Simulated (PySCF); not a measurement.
Job file and geometry (Å, from GFN2-xTB) of an NMR shielding run on `C[N+]1(C)CC(C(F)(F)F)C1`, [C₆H₁₁F₃N]+, GIAO PBE0/pcSseg-1 NMR shielding, non-relativistic, gas phase (PySCF); density fitting, a coarse starting grid and PySCF grid level 2 are the driver's defaults:

```
{"job": {"kind": "nmr", "xc": "PBE0", "basis": "pcSseg-1"}, "charge": 1, "multiplicity": 1}
C     -1.577626     0.531796    -0.918921
N     -0.743976    -0.311116    -0.052546
C     -1.554790    -1.375654     0.547750
C      0.510910    -0.802469    -0.707998
C      1.378521    -0.006618     0.276862
C      2.192873     1.118372    -0.366816
F      3.171169     0.636642    -1.123279
F      1.405595     1.869117    -1.159276
F      2.713728     1.924242     0.550336
C      0.074338     0.458083     0.939788
H     -0.982381     1.327269    -1.364191
H     -2.010959    -0.071585    -1.715231
H     -2.382973     0.977457    -0.336886
H     -1.995502    -1.992487    -0.234129
H     -0.940170    -2.005003     1.188779
H     -2.355370    -0.940712     1.144398
H      0.620985    -1.883828    -0.647915
H      0.592330    -0.491278    -1.749767
H      2.053668    -0.590392     0.902803
H     -0.070792     0.113047     1.962176
H     -0.108498     1.532059     0.894691
```

Q: Write the output of this run.

A: 
```
coarse grid: 17656 points
cycle   1  E = -588.3663232234  dE =  1.838e+00  |g| = 9.420e-01  |ddm| = 3.869e+00
cycle   2  E = -588.2142199028  dE =  1.521e-01  |g| = 1.401e+00  |ddm| = 1.284e+00
cycle   3  E = -588.5228942796  dE = -3.087e-01  |g| = 5.576e-02  |ddm| = 7.194e-01
cycle   4  E = -588.5232658858  dE = -3.716e-04  |g| = 3.461e-02  |ddm| = 6.073e-02
cycle   5  E = -588.5235130551  dE = -2.472e-04  |g| = 6.049e-03  |ddm| = 2.710e-02
cycle   6  E = -588.5235193842  dE = -6.329e-06  |g| = 2.003e-03  |ddm| = 5.123e-03
final grid: 172144 points
cycle   7  E = -588.6016456681  dE = -7.513e-05  |g| = 9.855e-03  |ddm| = 4.265e-02
cycle   8  E = -588.6016372575  dE =  8.411e-06  |g| = 1.220e-02  |ddm| = 1.530e-02
cycle   9  E = -588.6016676087  dE = -3.035e-05  |g| = 1.352e-03  |ddm| = 8.633e-03
cycle  10  E = -588.6016678948  dE = -2.861e-07  |g| = 2.946e-04  |ddm| = 9.319e-04
cycle  11  E = -588.6016679085  dE = -1.371e-08  |g| = 8.395e-05  |ddm| = 2.077e-04
cycle  12  E = -588.6016679096  dE = -1.051e-09  |g| = 2.594e-05  |ddm| = 6.736e-05
cycle  13  E = -588.6016679097  dE = -1.151e-10  |g| = 6.231e-06  |ddm| = 2.122e-05
converged SCF energy = -588.6016679097

GIAO shielding tensors (ppm)
atom      isotropic    diamagn.    paramagn.     s11        s22        s33       span
  0 C      133.692     248.775    -115.083    108.692    108.958    183.428     74.736
  1 N      204.499     328.387    -123.888    193.918    203.502    216.077     22.159
  2 C      132.028     247.418    -115.390    104.865    108.253    182.965     78.099
  3 C      120.932     251.958    -131.026     91.484     94.243    177.070     85.587
  4 C      155.393     258.911    -103.519    140.565    153.368    172.244     31.679
  5 C       54.314     245.209    -190.895     50.700     55.912     56.330      5.630
  6 F      258.803     470.045    -211.242    182.254    263.231    330.925    148.671
  7 F      267.448     477.886    -210.439    194.353    261.472    346.517    152.164
  8 F      258.890     470.479    -211.589    182.305    263.311    331.055    148.750
  9 C      120.884     251.867    -130.982     91.353     94.217    177.083     85.730
 10 H       27.751      30.526      -2.775     22.529     28.544     32.178      9.649
 11 H       28.626      29.508      -0.882     24.652     26.018     35.208     10.556
 12 H       28.625      29.624      -0.999     24.636     26.028     35.211     10.575
 13 H       28.496      28.824      -0.328     24.502     25.781     35.205     10.703
 14 H       28.384      30.159      -1.775     24.205     26.511     34.437     10.232
 15 H       28.499      28.954      -0.455     24.513     25.778     35.205     10.692
 16 H       27.258      31.870      -4.612     23.547     26.400     31.826      8.279
 17 H       27.205      31.855      -4.650     23.537     27.243     30.834      7.297
 18 H       28.282      31.422      -3.140     23.076     28.442     33.327     10.251
 19 H       27.253      32.110      -4.858     23.542     26.400     31.816      8.274
 20 H       27.207      32.088      -4.881     23.535     27.249     30.838      7.303
```

Q: Turn these shieldings into chemical shifts. Shifts are taken against calculated references (same method and geometry level): $^{13}$C (186.93 ppm) and $^{1}$H (31.72 ppm) vs TMS; NH3 for $^{15}$N (267.73 ppm); CFCl3 for $^{19}$F (170.95 ppm).

A: Averaging equivalent atoms: C 5: 132.6; C 3/9: 66.0; C 2: 54.9; C 0: 53.2; C 4: 31.5; N 1: 63.2; F 6/7/8: -90.8; H 17/20: 4.51; H 16/19: 4.46; H 18: 3.44; H 10/11/12: 3.38; H 13/14/15: 3.26 ppm. Unscaled 19F shifts against computed CFCl3 carry errors that often reach 10 to 50 ppm. Experimental scales use liquid or dissolved standards, which lie at an offset from isolated NH3 (liquid NH3: subtract about 20 ppm).

Size and cost of the density-fitted run: 225 basis functions, 82 s wall time on 1 thread of an Arm Neoverse N1, shared host.
